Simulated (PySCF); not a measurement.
**Frontier orbitals and the lowest excitations**

Species: C2H10AsNSi.
Geometry (PBE0-D3(BJ)/def2-SVP, Å), atoms numbered from 1 in this order:
```
atom  x, y, z in Å
C1    -1.976   -0.870    0.021
C2    -1.646    0.571   -0.327
As3    0.035    0.902   -1.330
Si4    1.486   -0.355    0.050
N5     3.090    0.036   -0.469
H6    -2.950   -0.942    0.533
H7    -1.222   -1.312    0.691
H8    -2.025   -1.501   -0.880
H9    -1.568    1.191    0.581
H10   -2.445    1.020   -0.938
H11   -0.147   -0.227   -2.341
H12    1.121    0.021    1.464
H13    1.347   -1.841   -0.044
H14    3.346    1.005   -0.621
H15    3.883   -0.506   -0.145
```

Method: PySCF, TDDFT B3LYP/def2-SVPD, vertical, gas phase, core orbitals frozen in the response. The B3LYP/def2-SVPD calculation is non-relativistic and has no spin–orbit coupling, an omission that weighs most on arsenic.

Kohn–Sham orbitals with the atoms that hold most of them (Löwdin shares over 4%, at most four atoms; ? is withheld):

| orbital | ε (eV) | atoms |
| --- | --- | --- |
| HOMO-3 | -8.78 | As3 26%, H11 21%, C2 14%, Si4 10% |
| HOMO-2 | -8.15 | As3 28%, C2 19%, Si4 16%, N5 12% |
| HOMO-1 | -7.17 | N5 48%, Si4 13%, As3 12%, H12 8% |
| HOMO | ? | ? |
| LUMO | -0.31 | ? |
| LUMO+1 | 0.04 | As3 35%, Si4 19%, H11 15%, C2 6% |
| LUMO+2 | 0.57 | As3 22%, Si4 14%, H13 10%, H12 9% |

Problem. Give the leading atoms of the LUMO.

Solution. Si4 (bonded to As, N and 2 H) 27%; As3 (bonded to C, Si and H) 19%; N5 (bonded to Si and 2 H) 9%; H15 (bonded to N) 8%.

Problem. Give the leading atoms of the HOMO.

Solution. As3 (bonded to C, Si and H) 55%; Si4 (bonded to As, N and 2 H) 14%; C2 (bonded to As, C and 2 H) 7%; N5 (bonded to Si and 2 H) 6%.

Problem. What is the HOMO energy, and the HOMO–LUMO gap?

Solution. ε(HOMO) = -6.53 eV; the gap is 6.22 eV (0.2288 hartree).

Problem. The HOMO–LUMO gap is 6.22 eV. Where does the response calculation put the lowest singlet, and from which orbitals?

Solution. S1 is at 5.45 eV (f = 0.050), 0.78 eV below the gap, made of HOMO→LUMO (84%). Without the coupling terms of the response equations the lowest excitation would equal the gap.

Problem. Give energy, strength and leading configuration of S1, S2 and S3, and follow the Löwdin shares of the leading atoms from the occupied to the empty orbital.

Solution. 
- S1 (5.45 eV, f 0.050), HOMO→LUMO (84%): As3 55% → 19%, Si4 14% → 27%
- S2 (5.65 eV, f 0.0087), HOMO→LUMO+1 (90%): As3 55% → 35%, Si4 14% → 19%
- S3 (5.89 eV, f 0.022), HOMO-1→LUMO (91%): N5 48% → 9%, Si4 13% → 27%, As3 12% → 19%

One conformer stands for the species.

Cost: the TDDFT B3LYP/def2-SVPD run behind this (15 atoms in its input) took 27 s of wall time on one thread (processor not recorded).
